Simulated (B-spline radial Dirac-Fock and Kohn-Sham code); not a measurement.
X-ray emission lines of Hs

System: neutral hassium, [Rn] 5f14 6d8 (not the ground configuration).

Method: relaxed Dirac-Fock hole states (ΔSCF) with Breit and QED corrections and a finite nucleus. Computed with a radial B-spline solver. A line energy is the difference of two single-hole energies; the list is a selection of electric-dipole transitions between resolved j subshells. Correlation and solid-state effects are left out.

```csv
line,energy (eV),wavelength (Å)
Kβ2' (K-N3),171227.4,0.072409
Kβ2'' (K-N2),170632.5,0.072662
Kβ1 (K-M3),166331.1,0.074541
Kβ3 (K-M2),164226.6,0.075496
Kα1 (K-L3),148041.5,0.083750
Kα2 (K-L2),139323.9,0.088990
Lγ4 (L1-O3),34367.1,0.36076
Lγ3 (L1-N3),32961.1,0.37615
Lγ2 (L1-N2),32366.2,0.38307
Lγ1 (L2-N4),32265.4,0.38426
Lγ5 (L2-N1),31074.2,0.39899
Lβ3 (L1-M3),28064.8,0.44178
Lβ1 (L2-M4),27753.2,0.44674
Lβ4 (L1-M2),25960.3,0.47759
Lη (L2-M1),24411.2,0.50790
Lβ7 (L3-O1),24326.9,0.50966
Lβ2 (L3-N5),23647.8,0.52429
Lβ15 (L3-N4),23547.9,0.52652
Lβ6 (L3-N1),22356.6,0.55457
Lα1 (L3-M5),19408.3,0.63882
```
